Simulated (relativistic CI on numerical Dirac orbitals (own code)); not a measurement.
# Line list: Electric-dipole lines, Sg⁸³⁺

These numbers are calculated, not measured: Dirac-Coulomb-Breit CI, separate exchange-only KLI orbitals for each configuration, a model potential for QED, unscaled Slater integrals (own radial code, finite nucleus).

Configurations in the expansion (outside the closed core [Ne]): 3s²3p⁶3d⁵, 3s²3p⁵3d⁶, 3s²3p⁴3d⁷, 3s3p⁶3d⁶, 3p⁶3d⁷, 3s3p⁵3d⁷, 3s²3p⁶3d⁴4s, 3s²3p⁶3d⁴4p, 3s²3p⁴3d⁶4s, 3s²3p⁵3d⁵4s, 3s²3p⁶3d⁴4f, 3s²3p⁶3d³4s², 3s²3p⁶3d⁴5s, 3p⁶3d⁶4s, 3p⁶3d⁵4s². Levels of other configurations are missing.

```
λ vac (Å)                   Lower                    Upper   A (s⁻¹)  E lower (10³ cm⁻¹)  E upper (10³ cm⁻¹)
   12.628     3s²3p⁶3d⁵ ²F7/2 [8]    3s²3p⁵3d⁶ ²F°5/2 [87]  5.13e+12              3276.6             11195.5
   12.653     3s²3p⁶3d⁵ ⁶S5/2 [2]    3s²3p⁵3d⁶ ⁴D°3/2 [76]  5.88e+12              2946.9             10850.0
   12.657    3s²3p⁶3d⁵ ⁶S5/2 [11]   3s²3p⁵3d⁶ ⁶P°3/2 [118]  6.33e+12              6011.1             13911.8
   12.665    3s²3p⁶3d⁵ ²H11/2 [3]    3s²3p⁵3d⁶ ²G°9/2 [81]  6.33e+12              3065.3             10961.4
   12.677     3s²3p⁶3d⁵ ⁴G7/2 [4]    3s²3p⁵3d⁶ ²D°5/2 [82]  7.60e+12              3073.4             10961.4
   12.701     3s²3p⁶3d⁵ ²G9/2 [6]    3s²3p⁵3d⁶ ²F°7/2 [83]  8.80e+12              3161.4             11034.8
   12.704   3s²3p⁶3d⁵ ⁴G11/2 [12]   3s²3p⁵3d⁶ ²H°9/2 [121]  6.43e+12              6100.2             13971.6
   12.714    3s²3p⁶3d⁵ ⁴D7/2 [13]   3s²3p⁵3d⁶ ⁴F°5/2 [122]  5.98e+12              6120.7             13986.2
   12.734     3s²3p⁶3d⁵ ²D5/2 [7]    3s²3p⁵3d⁶ ²D°3/2 [85]  6.87e+12              3226.4             11079.2
   12.748   3s²3p⁶3d⁵ ²I13/2 [15]  3s²3p⁵3d⁶ ²H°11/2 [123]  8.74e+12              6143.5             13988.1
   12.753    3s²3p⁶3d⁵ ²H9/2 [19]   3s²3p⁵3d⁶ ²F°7/2 [131]  3.21e+12              6300.7             14142.2
   12.762    3s²3p⁶3d⁵ ⁴G9/2 [14]   3s²3p⁵3d⁶ ²F°7/2 [120]  6.22e+12              6135.0             13970.6
   12.762     3s²3p⁶3d⁵ ²D5/2 [1]    3s²3p⁵3d⁶ ²P°3/2 [36]  8.17e+12                 0.0              7835.6
   12.784     3s²3p⁶3d⁵ ²D5/2 [1]    3s²3p⁵3d⁶ ²D°5/2 [35]  9.64e+12                 0.0              7822.1
   12.800   3s²3p⁵3d⁶ ⁴F°9/2 [30]    3s²3p⁴3d⁷ ⁴F9/2 [148]  4.34e+12              7234.9             15047.4
   12.821     3s²3p⁶3d⁵ ²G9/2 [6]    3s²3p⁵3d⁶ ²G°9/2 [81]  2.56e+12              3161.4             10961.4
   12.827    3s²3p⁶3d⁵ ²G9/2 [25]   3s²3p⁵3d⁶ ²F°7/2 [136]  7.38e+12              6569.0             14365.0
   12.851     3s²3p⁶3d⁵ ²F7/2 [8]    3s²3p⁵3d⁶ ²F°5/2 [84]  2.51e+12              3276.6             11058.1
   12.915     3s²3p⁶3d⁵ ⁶S5/2 [2]    3s²3p⁵3d⁶ ²F°5/2 [67]  3.07e+12              2946.9             10690.0
   12.919   3s²3p⁶3d⁵ ²H11/2 [38]   3s²3p⁵3d⁶ ²G°9/2 [165]  7.82e+12              9328.0             17068.5
   12.932     3s²3p⁶3d⁵ ⁴G7/2 [4]    3s²3p⁵3d⁶ ²F°7/2 [75]  2.13e+12              3073.4             10806.3
   12.938    3s²3p⁶3d⁵ ²H11/2 [3]    3s²3p⁵3d⁶ ²G°9/2 [73]  2.37e+12              3065.3             10794.5
   12.954   3s²3p⁵3d⁶ ²D°5/2 [35]    3s²3p⁴3d⁷ ²D5/2 [155]  1.47e+13              7822.1             15541.8
   12.959    3s²3p⁶3d⁵ ²H11/2 [3]   3s²3p⁵3d⁶ ²H°11/2 [72]  7.35e+12              3065.3             10782.2
   12.987    3s²3p⁶3d⁵ ²G9/2 [41]   3s²3p⁵3d⁶ ²F°7/2 [167]  6.98e+12              9430.3             17130.1
   12.988  3s²3p⁵3d⁶ ⁴G°11/2 [28]   3s²3p⁴3d⁷ ⁴G11/2 [143]  5.74e+12              7100.9             14800.5
   13.083    3s²3p⁶3d⁵ ²D3/2 [10]    3s²3p⁵3d⁶ ²F°5/2 [87]  3.79e+12              3552.1             11195.5
   13.101     3s²3p⁶3d⁵ ²G9/2 [6]    3s²3p⁵3d⁶ ²G°9/2 [73]  4.06e+12              3161.4             10794.5
   13.117     3s²3p⁶3d⁵ ⁴G7/2 [4]    3s²3p⁵3d⁶ ²F°7/2 [68]  2.63e+12              3073.4             10696.9
   13.132     3s²3p⁶3d⁵ ²F7/2 [8]    3s²3p⁵3d⁶ ²G°9/2 [78]  1.63e+12              3276.6             10891.5
   13.141    3s²3p⁶3d⁵ ²D3/2 [10]    3s²3p⁵3d⁶ ²D°3/2 [86]  4.19e+12              3552.1             11162.0
   13.174     3s²3p⁶3d⁵ ²F7/2 [8]    3s²3p⁵3d⁶ ²G°7/2 [77]  4.21e+12              3276.6             10867.5
   13.193     3s²3p⁶3d⁵ ²D5/2 [7]    3s²3p⁵3d⁶ ²F°7/2 [75]  1.94e+12              3226.4             10806.3
   13.204     3s²3p⁶3d⁵ ⁶S5/2 [2]    3s²3p⁵3d⁶ ⁴D°5/2 [61]  2.26e+12              2946.9             10520.2
   13.223    3s²3p⁶3d⁵ ²H9/2 [19]   3s²3p⁵3d⁶ ⁴F°9/2 [113]  3.77e+12              6300.7             13863.1
   13.232     3s²3p⁶3d⁵ ²D5/2 [1]    3s²3p⁵3d⁶ ⁴D°7/2 [33]  2.78e+12                 0.0              7557.3
   13.253    3s²3p⁶3d⁵ ²G9/2 [25]   3s²3p⁵3d⁶ ²G°9/2 [129]  4.20e+12              6569.0             14114.6
   13.318    3s²3p⁶3d⁵ ⁴G9/2 [14]   3s²3p⁵3d⁶ ²G°9/2 [109]  2.47e+12              6135.0             13643.7
   13.322   3s²3p⁶3d⁵ ⁴G11/2 [12]  3s²3p⁵3d⁶ ⁴G°11/2 [106]  3.87e+12              6100.2             13606.6
   13.332    3s²3p⁶3d⁵ ⁴D7/2 [13]   3s²3p⁵3d⁶ ⁴D°7/2 [107]  2.78e+12              6120.7             13621.5
   13.338   3s²3p⁶3d⁵ ²I13/2 [15]  3s²3p⁵3d⁶ ²I°13/2 [108]  4.22e+12              6143.5             13640.8
   13.346   3s²3p⁵3d⁶ ⁴D°7/2 [31]    3s²3p⁴3d⁷ ⁴F9/2 [142]  3.43e+12              7291.0             14783.9
   13.722    3s²3p⁶3d⁵ ²H11/2 [3]   3s²3p⁵3d⁶ ²I°13/2 [55]  1.15e+12              3065.3             10353.0
   13.857     3s²3p⁶3d⁵ ²G9/2 [6]   3s²3p⁵3d⁶ ⁴G°11/2 [56]  1.26e+12              3161.4             10378.0
   13.880     3s²3p⁶3d⁵ ⁴G7/2 [4]    3s²3p⁵3d⁶ ⁶D°9/2 [53]  1.12e+12              3073.4             10277.8
```

Terms are leading LS components. Brackets give the number of a level in order of energy, since labels repeat. The list gives strong lines, with weight on those to low levels, without lines whose two gauges differ by over a factor of 2.5, among the lowest 200 of 2819 levels, so that lines to higher ones, which can be the strongest, are missing. Levels whose partners in the same complex of configurations lie outside the list can be far off, and so can their lines. Rates are taken at the computed energies, electric ones in the length gauge.

At this charge energies of transitions that change n are usually good to better than 1 %, and those within a shell (Δn = 0) to a few per cent.

LS names give the leading component of a level, which can be under half, so a name can repeat, a term be missing and a line seem to break the LS rules.

The run behind this took 1 s (wall time) on one thread (processor not recorded).
